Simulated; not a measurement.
Species: Cl14+. Configuration: [He] 3s1 (not the ground configuration).

All-electron calculation, Dirac Kohn-Sham, PBEsol, spin-unpolarised, spherical densities, finite nucleus; Fermi nuclear charge, rms radius 3.3654 fm. Program: a radial shooting solver on a logarithmic mesh with Libxc functionals.

Energy parts (eV):
part                      energy
total                  -7943.855
kinetic                 8002.407
electron-nucleus      -16327.958
Hartree                  666.421
exchange-correlation    -284.726

Orbitals (lengths in bohr, moments of r in powers of bohr; r(90%) holds 90 % of the orbital's charge):
orbital  occ.  eigenvalue (eV)  r(90%)
1s1/2       2        -3508.898   0.160
3s1/2       1        -341.9813    1.25

The highest occupied level is 3s1/2 at -341.98 eV. Summed over all electrons, <r^2> = 0.8737 bohr^2, which gives a Langevin (diamagnetic) susceptibility term of -0.692 x 10^-6 cm^3/mol. The density falls to 0.001 e/bohr^3 at r = 1.73 bohr.

The run behind this needed 0.02 s of wall time on one thread of Arm Neoverse V2. The host was shared with other jobs, which can slow a run.
